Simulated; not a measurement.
Numerical settings for the radon ion Rn+, [Hg] 6p5. All-electron calculation, scalar-relativistic Kohn-Sham, PBEsol, spin-polarised, spherical densities, point nucleus; open shells are filled with parallel spins first (spin-orbit coupling, left out, can overturn this in heavy ions). Program: a radial shooting solver on a logarithmic mesh with Libxc functionals. The defaults (mesh step 0.008 in ln r, mesh end at 40 bohr or more with all orbitals vanishing there, Anderson mixing 0.5 over 9 steps, residual threshold near 1e-9 with the energy settled to 1e-9 hartree or 1e-11 of itself, here a cap of 76 iterations) give E = -23550.116 hartree and 6p at -15.641 eV in 15 iterations. Run on one thread of a shared host, so times are rough (Arm Neoverse V1): 0.37 s of CPU time, 0.37 s wall, 15 iterations on 2648 mesh points. Changes against that run (0 stands for a change within the tolerance of the run):

| setting | iterations | converged | E (mhartree) | e(6p) (meV) | CPU (s) |
|---|---|---|---|---|---|
| mesh step in ln r 0.03 | 15 | yes | +0.0109 | 0 | 0.12 |
| mesh step in ln r 0.012 | 15 | yes | 0 | 0 | 0.25 |
| mesh step in ln r 0.005 | 15 | yes | 0 | 0 | 0.57 |
| mesh end (bohr) 8 | 15 | yes | +0.222 | +10.8 | 0.35 |
| mesh end (bohr) 12 | 15 | yes | 0 | +0.00775 | 0.35 |
| residual threshold 0.1 | 10 | yes | 0 | +0.12 | 0.28 |
| residual threshold 1e-05 | 10 | yes | 0 | +0.12 | 0.28 |
| mixing 0.05 | 19 | yes | 0 | 0 | 0.44 |
| linear mixing, mixing 0.8 | 58 | yes | 0 | 0 | 1.2 |
| linear mixing, mixing 0.05 | 76 | no | -19 | -103 | 1.8 |
| mixing history 20 | 20 | yes | 0 | 0 | 0.45 |
| iteration cap 3 | 3 | no | -197 | -636 | 0.1 |

No run marked as converged misses the energy by more than 1 mhartree. A mesh that ends early acts as a hard wall.
